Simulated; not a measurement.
Relaxation of O3Ti2 (start arrangement: linear chain, atoms in the order Ti-O-O-Ti-O). Method: B3LYP (VWN5)-D3(BJ)/def2-TZVP, restricted.

Input:
```yaml
crystal:
  periodic: [false, false, false]
  atoms:
    - { symbol: Ti, position_ang: [0.0, 0.0, -4.1886] }
    - { symbol: O, position_ang: [0.0, 0.0, -2.0943] }
    - { symbol: O, position_ang: [0.0, 0.0, 0.0] }
    - { symbol: Ti, position_ang: [0.0, 0.0, 2.0943] }
    - { symbol: O, position_ang: [0.0, 0.0, 4.1886] }
basis:
  gaussian: { orbitals: def2-TZVP }
hamiltonian:
  xc: b3lyp5
  dispersion: d3bj
magnetization:
  spin_polarized: false
relax:
  f_tol: 0.004
  max_steps: 150
  escape_saddle: false
```

Output:

```
[...]
these checks for a lower state are left out or cut short: starts, cluster_reference, orbital_swaps, neighbouring_geometries, increment
integrals: 0.10 GiB planned
1379 factors; their error is unknown
mean field: 0.84 GiB planned
mean field evaluation 480: about -52365.0567 eV, gradient 2.0e-3 eV
mean field -52365.05671740 eV, -1924.3803400541 hartree, gradient 3.2e-10 eV, S^2 0.000000; 0 other end points of the search recorded, 0 dependent functions left out
the calculation of the forces begins
reference -52365.05706283 eV, -1924.3803527484 hartree; 34, 34 occupied and 149, 149 virtual orbitals, 1379 factors
relax step  13: F+E_penalty+E_count = -52365.16184524 eV  Δ(F+E_penalty+E_count) = -4.249e-3 eV  max|allowed force component| = 1.012e-2 eV/Å  Δτ_max = 0.1947 Å  (248 SCF iters, accepted)
these checks for a lower state are left out or cut short: starts, cluster_reference, orbital_swaps, neighbouring_geometries, increment
integrals: 0.10 GiB planned
1379 factors; their error is unknown
mean field: 0.83 GiB planned
mean field evaluation 512: about -52365.0608 eV, gradient 3.0e-5 eV
mean field -52365.06076709 eV, -1924.3804888774 hartree, gradient 1.1e-8 eV, S^2 0.000000; 0 other end points of the search recorded, 0 dependent functions left out
the calculation of the forces begins
reference -52365.06111892 eV, -1924.3805018071 hartree; 34, 34 occupied and 149, 149 virtual orbitals, 1379 factors
relax step  14: F+E_penalty+E_count = -52365.16548132 eV  Δ(F+E_penalty+E_count) = -3.636e-3 eV  max|allowed force component| = 9.250e-3 eV/Å  Δτ_max = 0.1948 Å  (142 SCF iters, accepted)
these checks for a lower state are left out or cut short: starts, cluster_reference, orbital_swaps, neighbouring_geometries, increment
integrals: 0.09 GiB planned
1379 factors; their error is unknown
mean field: 0.82 GiB planned
mean field -52365.06416987 eV, -1924.3806139273 hartree, gradient 7.1e-6 eV, S^2 0.000000; 0 other end points of the search recorded, 0 dependent functions left out
the calculation of the forces begins
reference -52365.06453103 eV, -1924.3806271998 hartree; 34, 34 occupied and 149, 149 virtual orbitals, 1379 factors
relax step  15: F+E_penalty+E_count = -52365.16858163 eV  Δ(F+E_penalty+E_count) = -3.100e-3 eV  max|allowed force component| = 7.802e-3 eV/Å  Δτ_max = 0.1950 Å  (71 SCF iters, accepted)
these checks for a lower state are left out or cut short: starts, cluster_reference, orbital_swaps, neighbouring_geometries, increment
integrals: 0.09 GiB planned
1379 factors; their error is unknown
mean field: 0.82 GiB planned
mean field evaluation 544: about -52365.0670 eV, gradient 1.8e-5 eV
mean field -52365.06704026 eV, -1924.3807194122 hartree, gradient 7.6e-6 eV, S^2 0.000000; 0 other end points of the search recorded, 0 dependent functions left out
the calculation of the forces begins
reference -52365.06741008 eV, -1924.3807330031 hartree; 34, 34 occupied and 149, 149 virtual orbitals, 1379 factors
relax step  16: F+E_penalty+E_count = -52365.17122844 eV  Δ(F+E_penalty+E_count) = -2.647e-3 eV  max|allowed force component| = 6.287e-3 eV/Å  Δτ_max = 0.1950 Å  (67 SCF iters, accepted)
these checks for a lower state are left out or cut short: starts, cluster_reference, orbital_swaps, neighbouring_geometries, increment
integrals: 0.09 GiB planned
1379 factors; their error is unknown
mean field: 0.81 GiB planned
mean field -52365.06946020 eV, -1924.3808083436 hartree, gradient 1.2e-7 eV, S^2 0.000000; 0 other end points of the search recorded, 0 dependent functions left out
the calculation of the forces begins
reference -52365.06983737 eV, -1924.3808222042 hartree; 34, 34 occupied and 149, 149 virtual orbitals, 1379 factors
relax step  17: F+E_penalty+E_count = -52365.17348082 eV  Δ(F+E_penalty+E_count) = -2.252e-3 eV  max|allowed force component| = 5.119e-3 eV/Å  Δτ_max = 0.1950 Å  (119 SCF iters, accepted)
these checks for a lower state are left out or cut short: starts, cluster_reference, orbital_swaps, neighbouring_geometries, increment
integrals: 0.09 GiB planned
1379 factors; their error is unknown
mean field: 0.81 GiB planned
mean field evaluation 576: about -52365.0715 eV, gradient 1.2e-5 eV
mean field -52365.07150450 eV, -1924.3808834702 hartree, gradient 5.7e-6 eV, S^2 0.000000; 0 other end points of the search recorded, 0 dependent functions left out
the calculation of the forces begins
reference -52365.07188851 eV, -1924.3808975822 hartree; 34, 34 occupied and 149, 149 virtual orbitals, 1379 factors
relax step  18: F+E_penalty+E_count = -52365.17539791 eV  Δ(F+E_penalty+E_count) = -1.917e-3 eV  max|allowed force component| = 4.269e-3 eV/Å  Δτ_max = 0.1950 Å  (64 SCF iters, accepted)
these checks for a lower state are left out or cut short: starts, cluster_reference, orbital_swaps, neighbouring_geometries, increment
integrals: 0.09 GiB planned
1379 factors; their error is unknown
mean field: 0.80 GiB planned
mean field -52365.07323533 eV, -1924.3809470769 hartree, gradient 8.3e-6 eV, S^2 0.000000; 0 other end points of the search recorded, 0 dependent functions left out
the calculation of the forces begins
reference -52365.07362717 eV, -1924.3809614767 hartree; 34, 34 occupied and 149, 149 virtual orbitals, 1379 factors
relax step  19: F+E_penalty+E_count = -52365.17703103 eV  Δ(F+E_penalty+E_count) = -1.633e-3 eV  max|allowed force component| = 3.633e-3 eV/Å  Δτ_max = 0.1950 Å  (62 SCF iters, accepted)
these checks for a lower state are left out or cut short: starts, cluster_reference, orbital_swaps, neighbouring_geometries, increment
integrals: 0.09 GiB planned
1379 factors; their error is unknown
mean field: 0.80 GiB planned
mean field -52365.07470849 eV, -1924.3810012144 hartree, gradient 7.6e-6 eV, S^2 0.000000; 0 other end points of the search recorded, 0 dependent functions left out
the calculation of the forces begins
reference -52365.07510590 eV, -1924.3810158192 hartree; 34, 34 occupied and 149, 149 virtual orbitals, 1379 factors
relax step  20: F+E_penalty+E_count = -52365.17842835 eV  Δ(F+E_penalty+E_count) = -1.397e-3 eV  max|allowed force component| = 3.115e-3 eV/Å  Δτ_max = 0.1950 Å  (61 SCF iters, accepted)
these checks for a lower state are left out or cut short: starts, cluster_reference, orbital_swaps, neighbouring_geometries, increment
integrals: 0.09 GiB planned
1379 factors; their error is unknown
mean field: 0.80 GiB planned
mean field evaluation 608: about -52365.0760 eV, gradient 2.0e-2 eV
mean field -52365.07596780 eV, -1924.3810474932 hartree, gradient 4.9e-6 eV, S^2 0.000000; 0 other end points of the search recorded, 0 dependent functions left out
the calculation of the forces begins
reference -52365.07636951 eV, -1924.3810622558 hartree; 34, 34 occupied and 149, 149 virtual orbitals, 1379 factors
relax step  21: F+E_penalty+E_count = -52365.17962824 eV  Δ(F+E_penalty+E_count) = -1.200e-3 eV  max|allowed force component| = 2.678e-3 eV/Å  Δτ_max = 0.1950 Å  (60 SCF iters, accepted)
these checks for a lower state are left out or cut short: starts, cluster_reference, orbital_swaps, neighbouring_geometries, increment
integrals: 0.09 GiB planned
1379 factors; their error is unknown
mean field: 0.80 GiB planned
mean field -52365.07704964 eV, -1924.3810872502 hartree, gradient 7.8e-6 eV, S^2 0.000000; 0 other end points of the search recorded, 0 dependent functions left out
the calculation of the forces begins
reference -52365.07745426 eV, -1924.3811021198 hartree; 34, 34 occupied and 149, 149 virtual orbitals, 1379 factors
relax step  22: F+E_penalty+E_count = -52365.18066311 eV  Δ(F+E_penalty+E_count) = -1.035e-3 eV  max|allowed force component| = 2.295e-3 eV/Å  Δτ_max = 0.1950 Å  (59 SCF iters, accepted)
integrals: 0.09 GiB planned
1379 factors; their error is unknown
mean field: 0.80 GiB planned
mean field evaluation 640: about -52364.2210 eV, gradient 1.5e1 eV
mean field evaluation 672: about -52365.0763 eV, gradient 1.1e-1 eV
mean field evaluation 704: about -52324.5661 eV, gradient 9.2e1 eV
mean field evaluation 736: about -52364.8378 eV, gradient 3.2e0 eV
mean field -52365.07704964 eV, -1924.3810872502 hartree, gradient 7.8e-6 eV, S^2 0.000000; 13 other end points of the search recorded, 0 dependent functions left out
the calculation of the forces begins
reference -52365.07745426 eV, -1924.3811021198 hartree; 34, 34 occupied and 149, 149 virtual orbitals, 1379 factors
Total energy: -52365.18106773 eV, -1924.3849098444 hartree
Atom 0 at    -0.000000     0.000001    -7.487367 Å, force     0.000000    -0.000000    -0.000666 eV/Å
Atom 1 at     0.000000    -0.000001    -5.893093 Å, force    -0.000000     0.000000    -0.002295 eV/Å
Atom 2 at     0.000000    -0.000001     2.754720 Å, force    -0.000000    -0.000000     0.001652 eV/Å
Atom 3 at     0.000000    -0.000000     4.459545 Å, force    -0.000000    -0.000000    -0.000174 eV/Å
Atom 4 at    -0.000000     0.000000     6.166195 Å, force     0.000000     0.000000     0.001482 eV/Å
Dipole moment:     0.000000     0.000000    -0.628292 e Å
```

Vibrations at the relaxed geometry, end of the output:

```
the calculation of the forces begins
reference -52365.07731245 eV, -1924.3810969084 hartree; 34, 34 occupied and 149, 149 virtual orbitals, 1379 factors
WARN: phonons: modes at or below zero, which the zero-point energy, F, S and C_V leave out: 2, the lowest at -401.37 cm⁻¹ …
Total energy: -52365.18106773 eV, -1924.3849098444 hartree
Atom 0 at    -0.000000     0.000001    -7.487367 Å, force     0.000000    -0.000000    -0.000667 eV/Å
Atom 1 at     0.000000    -0.000001    -5.893093 Å, force    -0.000000     0.000000    -0.002293 eV/Å
Atom 2 at     0.000000    -0.000001     2.754720 Å, force    -0.000000    -0.000000     0.001652 eV/Å
Atom 3 at     0.000000    -0.000000     4.459545 Å, force     0.000000    -0.000000    -0.000174 eV/Å
Atom 4 at    -0.000000     0.000000     6.166195 Å, force     0.000000     0.000000     0.001482 eV/Å
Dipole moment:    -0.000000     0.000000    -0.628292 e Å
Vibrations: -401.37 -401.36 902.77 914.91 1071.62 cm⁻¹, zero-point energy 0.179114 eV
```

Outcome: the three Ti–O bonds are there, but no O–O bond forms; no bound minimum reached, the pieces, TiO and linear OTiO, drift apart (two large imaginary modes are left, both 401i cm⁻¹, the bend of the OTiO piece that symmetry holds linear; the symmetry of the start may hold them in an orientation that does not bind). The multiplicity was held at 1; other spin states were not compared, and one may lie lower. The symmetry of the start probably held the run here. Bonds are judged by distance (1.2 times the sum of covalent radii, 1.32 for bridging hydrogen, 1.5 where pieces are held stiffly; atoms across a flat four-ring of two O, N, S or halogen bridges, and doubly bridged s-block atoms, are not joined).
